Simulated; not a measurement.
Tc+, configuration [Kr] 4d5 5s1.

All-electron calculation, scalar-relativistic Kohn-Sham, BLYP, spin-polarised, spherical densities, finite nucleus; open shells are filled with parallel spins first (spin-orbit coupling, left out, can overturn this in heavy ions); Fermi nuclear charge, rms radius 4.4112 fm. Program: a radial shooting solver on a logarithmic mesh with Libxc functionals.

Energy parts (hartree):
total: -4285.94459
kinetic: 4425.67790
electron-nucleus: -10317.57857
Hartree: 1734.72641
exchange-correlation: -128.77034

Orbitals (lengths in bohr, moments of r in powers of bohr; r(max) is where P^2 peaks; r(90%) holds 90 % of the orbital's charge):
orbital,occ.,eigenvalue (hartree),r(90%),r(max)
1s up,1,-767.2798,0.0614,0.02228
1s down,1,-767.2791,0.0614,0.02228
2s up,1,-109.6944,0.231,0.1262
2s down,1,-109.6708,0.231,0.1262
2p up,3,-98.21375,0.212,0.1008
2p down,3,-98.19581,0.212,0.1008
3s up,1,-19.30723,0.614,0.3723
3s down,1,-19.29388,0.613,0.3724
3p up,3,-15.54095,0.629,0.3656
3p down,3,-15.52600,0.629,0.3657
3d up,5,-9.44406,0.637,0.3112
3d down,5,-9.42168,0.636,0.3114
4s up,1,-3.00089,1.54,0.9504
4s down,1,-2.88654,1.54,0.9457
4p up,3,-1.97375,1.74,1.024
4p down,3,-1.85237,1.74,1.019
4d up,5,-0.54972,2.64,1.271
5s up,1,-0.43924,4.34,2.583
4d down,0,-0.43140,2.78,1.270
5p up,0,-0.26368,5.53,3.169

The highest occupied level is 5s up at -11.952 eV. The electron density at the nucleus is 1.023e+05 e/bohr^3 (large components only).

Timing: the calculation behind this took 0.32 s (wall time) on one thread (processor not recorded).
